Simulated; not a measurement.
Reactions of ClF2HNNb, SMILES `[NH]=[Nb]([F])([F])[Cl]`.

Gas-phase electronic energies from the program, PBE0-D4/def2-TZVP geometries. CCSD(T)/CBS adds triple-zeta CCSD(T) − MP2 to the extrapolated MP2 energy (def2 sets, frozen cores). This one scheme is used for every species. Functionals use def2-TZVPP. B3LYP here is the variant with VWN-RPA as its local correlation; programs differ in this. def2 core potentials past Kr. For Nb outer-core shells are correlated without core-valence functions, which leaves a few kJ/mol of doubt a bond. Each species was taken in one conformer, which may not be the lowest.

| reaction | CCSD/CBS(def2) (kcal/mol) | r2SCAN-D4 (kcal/mol) | B3LYP-D4 (kcal/mol) |
| --- | --- | --- | --- |
| `[NH]=[Nb]([F])([F])[Cl]` + HCl → `[NH]=[Nb]([F])([Cl])[Cl]` + H–F | 0.3 | 2.6 | 2.2 |
| `[NH]=[Nb]([F])([F])[Cl]` + CH₄ → `[CH3][Nb](=[NH])([F])[Cl]` + H–F | 40.3 | 45.5 | 44.4 |
| `[NH]=[Nb]([F])([F])[Cl]` + CH₄ → `[CH3][Nb](=[NH])([F])[F]` + HCl | 40.3 | 43.2 | 42.3 |
| `[NH]=[Nb]([F])([F])[Cl]` + NH₃ → `[NH]=[Nb]([NH2])([F])[F]` + HCl | 15.2 | 16.8 | 15.5 |
| `[NH]=[Nb]([F])([F])[Cl]` + `NC[SiH2]S` → `[NH]=[Nb]([NH2])([F])[Cl]` + `FC[SiH2]S` | 19.8 | 20.8 | 19.4 |
| `[NH]=[Nb]([F])([F])[Cl]` + NH₃ → `[NH]=[Nb]([NH2])([F])[Cl]` + H–F | 14.5 | 18.2 | 16.8 |
| `[NH]=[Nb]([F])([F])[Cl]` + `C[S][AlH][Cl]` → `[NH]=[Nb]([F])([Cl])[Cl]` + `C[S][AlH][F]` | -4.3 | -2.2 | -3.3 |
| `[NH]=[Nb]([F])([F])[Cl]` + H–F → `[NH]=[Nb]([F])([F])[F]` + HCl | -0.5 | -2.7 | -2.4 |

Question: Give the CCSD(T)/CBS values in the same order. (Best estimate.)

Answer: The calculation gave: -0.5, 40.1, 40.8, 15.5, 19.6, 14.0, -4.7, 0.2 kcal/mol.

Largest T1 diagnostic: 0.021, for `[NH]=[Nb]([F])([F])[F]`.

Wall times of runs on species here (2 to 11 atoms): PBE0-D4/def2-TZVPP single point (15 runs), 0.15 to 7.5 s each on 2 to 4 threads; CCSD(T)/def2-TZVPP single point (15 runs), 0.25 s to 8.3 min each on 2 to 4 threads, plus one NVIDIA H100 GPU for 2 of the runs. They ran on various AMD EPYC, Arm Neoverse and Intel Xeon processors (where recorded). Some hosts and some GPUs were shared with other jobs. The program was a development build.
